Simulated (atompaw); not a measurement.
**Cd (Z = 48): PAW (atompaw) pseudisation with PBE, scalar-relativistic reference atom.**

atompaw 4.2.0.5 was run on this input:

```
Cd 48
GGA-PBE scalarrelativistic loggrid 1500 logderivrange -10 5 376
5 5 4 0 0 0
5 0 0
5 1 0
4 2 9
0 0 0
c
c
c
c
v
c
c
v
v
c
v
2
2.25 1.75 2.05 1.75
y
-1.8
n
n
y
-2.95
n
custom rrkj gramschmidtortho sinc
3 -0.5 troulliermartins
2.25
2.25
1.15
1.40
1.10
1.10
PWSCFOUT
UPFDX 0.0125d0 UPFXMIN -7.d0 UPFZMESH 48.d0
END
```

Command:

```bash
atompaw < Cd.input > Cd.log
```

Output (summary file):

```
[... start of the log left out ...]
   Valence                  :     -528.32364901394317

 PAW parameters:
       lmax =            2
         rc =    2.2645147742011167
        irc =         1089
   rc_shape =    1.7608941261247060
    rc_vloc =    2.0584430715278601
    rc_core =    1.7608941261247060
   Vloc: Norm-conserving Troullier-Martins with l= 3;e=  -5.0000E-01
   Projector type: RRKJ pseudization + Gram-Schmidt ortho.
   Sinc^2 compensation charge shape zeroed at   1.7609E+00

 Number of basis functions     6
 No.   n  nodes  l      Energy         Cp coeff         Occ
  1    5    4    0   -0.2371149E+01  0.1000000E+01  0.0000000E+00
  2  999    5    0   -0.1800000E+01  0.8648293E-03  0.0000000E+00
  3    4    2    1   -0.7516699E+01  0.1000000E+01  0.6000000E+01
  4    5    3    1   -0.1779045E+01 -0.3132804E-01  0.0000000E+00
  5    4    1    2   -0.3367913E+01  0.1000000E+01  0.9000000E+01
  6  999    2    2   -0.2950000E+01 -0.7632492E-02  0.0000000E+00

 Eigenvalues of overlap operator (in the basis of projectors):
    1       -4.95923726E+00
    2        4.19060886E-02
    3        5.77980372E-02
    4        9.31217881E-01
    5        1.89745783E+00
    6        1.04719555E+01

The overlap operator has at least one negative eigenvalue!
It might be not positive definite...
Program is stopping.
This probably means that your projectors are too similar
or that your PAW basis is incomplete.
Advice: try to change your input parameters (f.i. : reference energies).
```

The run stopped because the overlap operator built from these waves and projectors is not positive definite.

The run took about 1.8 s on one core of a shared server CPU.
